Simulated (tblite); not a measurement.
Species: C₂H₈F₂S₂Si₂.
Z-matrix (Å and degrees, GFN2-xTB geometry), rows numbered from 1:
```
C 
C   1  1.5107
F   2  1.3810  1  109.46
F   2  1.3710  1  109.63  3  -113.06
Si  2  1.9330  1  115.59  3   120.99
S   5  2.1389  2  106.18  1    43.78
S   5  2.1228  2  113.31  1   164.25
Si  7  2.1816  5  105.10  2    35.36
H   1  1.0885  2  110.03  3    58.44
H   1  1.0862  2  109.24  3   -61.84
H   1  1.0866  2  109.20  3   178.59
H   5  1.4576  2  105.16  1   -73.54
H   6  1.3211  5   95.92  2   152.78
H   8  1.4510  7  107.37  5   -70.27
H   8  1.4548  7  105.90  5    52.03
H   8  1.4531  7  100.29  5   170.56
```

All values are computed: GFN2-xTB (tblite) harmonic vibrations without scaling, gas phase. Against measured fundamentals such values can be off by several per cent, at times by over 20. Modes of hydrogen on silicon and sulfur can be 10 to 20 % off. One conformer, not necessarily the lowest.

Harmonic wavenumbers (cm⁻¹): 36.0, 37.1, 83.9, 98.5, 124.5, 130.5, 139.2, 166.1, 187.4, 231.5, 251.6, 354.0, 380.8, 458.5, 462.3, 498.5, 536.9, 555.7, 583.8, 625.0, 629.3, 661.6, 718.5, 749.3, 757.4, 773.3, 884.6, 924.7, 1087.0, 1125.2, 1165.5, 1390.9, 1461.0, 1468.7, 2305.2, 2343.4, 2364.7, 2380.4, 2493.3, 3032.7, 3052.7, 3056.3.

A = 1190, B = 838.5, C = 559.6 MHz; mass 189.957 u (most abundant isotopes); point group C1, symmetry number 1.

**Question.** Zero-point energy?

**Answer.** Half the sum of the wavenumbers: 20384 cm⁻¹ = 58.28 kcal/mol.

**Question.** What is S at 298.15 K and 1 bar for an ideal gas of classical rigid rotors and harmonic oscillators?

**Answer.** Translation 41.66, rotation 30.73, vibration 43.89: S = 116.3 cal/(mol K).

**Question.** And Cp and H(298.15 K) − H(0)?

**Answer.** Cp = 47.12 cal/(mol K), of which vibrations give 39.17 (their classical limit is 42 R = 83.5); H(298.15 K) − H(0) = 8.91 kcal/mol without the zero-point energy, 6.54 from vibrations.

**Question.** Blend soft modes into free rotors: weight 1/[1 + (100 cm⁻¹/ν̃)⁴] for the oscillator and the rest for a rotor with moment μB/(μ + B), μ = h/(8π²ν), B = 10⁻⁴⁴ kg m². What vibrational entropy results?

**Answer.** 39.69 cal/(mol K) in place of 43.89, which changes −T·S at 298.15 K by +1.25 kcal/mol.

**Question.** What must be added to the electronic energy to get the Gibbs energy at 298.15 K and 1 bar?

**Answer.** ZPE + [H(298.15 K) − H(0)] − T·S = 58.28 + 8.91 − 34.67 = 32.52 kcal/mol.

**Question.** Which modes carry the vibrational entropy at 298.15 K?

**Answer.** 36.0 cm⁻¹: 5.47; 37.1 cm⁻¹: 5.41; 83.9 cm⁻¹: 3.80; 98.5 cm⁻¹: 3.48; 124.5 cm⁻¹: 3.03; 130.5 cm⁻¹: 2.94 cal/(mol K); the other 36 give 19.76 together.

**Question.** How do the functions run with temperature in this model?

**Answer.** 
```tsv
T (K)	S (cal/(mol K))	Cp (cal/(mol K))	H − H(0) (kcal/mol)	G − H(0) (kcal/mol)	ln q(vib)
100	78.4	24.8	1.64	-6.20	3.16
200	99.5	37.2	4.75	-15.15	7.29
300	116.6	47.3	9.00	-25.98	11.12
500	144.1	60.3	19.88	-52.16	18.00
800	175.0	71.1	39.75	-100.26	26.69
1000	191.4	75.8	54.46	-136.95	31.65
```

q(vib) and H(0) count from the zero-point level.

Hindered rotation and anharmonicity are outside this model. Other conformers, if any are populated, would add a mixing term that is left out. The structure is chiral; the term R ln 2 for an equal mix with its mirror image is left out.

Hardware: one thread of an Arm Neoverse N1, on a shared host. Cost: 1.5 s of wall time. This covers the Hessian and the dipole derivatives.
